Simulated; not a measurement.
Values are calculated unless marked as measured or tabulated.
Correlation energies from several functionals, in hartree. Species: Ne [Ne]; Kr3+ [Ar] 3d10 4s2 4p3; Os65+ [Ne] 3s1; Ar [Ar]; Eu2+ [Xe] 4f7. Level of theory: non-relativistic Kohn-Sham, r2SCAN, spin-polarised, spherical densities, point nucleus; meta-GGA in the generalised Kohn-Sham scheme (a radial shooting solver on a logarithmic mesh with Libxc functionals). Every spin shell is full or empty, so the densities are truly spherical. Functionals are evaluated on that one density, not self-consistently.

| functional | Ne | Kr3+ | Os65+ | Ar | Eu2+ |
|---|---|---|---|---|---|
| PW92 | -0.74144 | -3.0860 | -1.5114 | -1.4244 | -6.1125 |
| VWN5 | -0.74502 | -3.1007 | -1.5151 | -1.4309 | -6.1388 |
| Chachiyo | -0.72588 | -3.0404 | -1.5035 | -1.3986 | -6.0304 |
| P86 | -0.38671 | -1.8565 | -0.96851 | -0.80136 | -3.9402 |
| PW91 | -0.37996 | -1.7758 | -0.59756 | -0.77019 | -3.7635 |
| AM05 | -0.66658 | -2.8546 | -1.3700 | -1.2945 | -5.7273 |
| TPSS | -0.35193 | -1.6336 | -0.46896 | -0.71040 | -3.4930 |
| revTPSS | -0.36276 | -1.6565 | -0.47412 | -0.72755 | -3.5274 |
| SCAN | -0.34440 | -1.6327 | -0.47605 | -0.69140 | -3.5173 |
| r2SCAN | -0.34656 | -1.6459 | -0.48111 | -0.69787 | -3.5331 |
| Tao-Mo | -0.31276 | -1.5592 | -0.43105 | -0.65157 | -3.3968 |

Run times: 5 timed runs behind this took 0.14 to 0.37 s of wall time each (median 0.19 s), on one thread (processor not recorded).
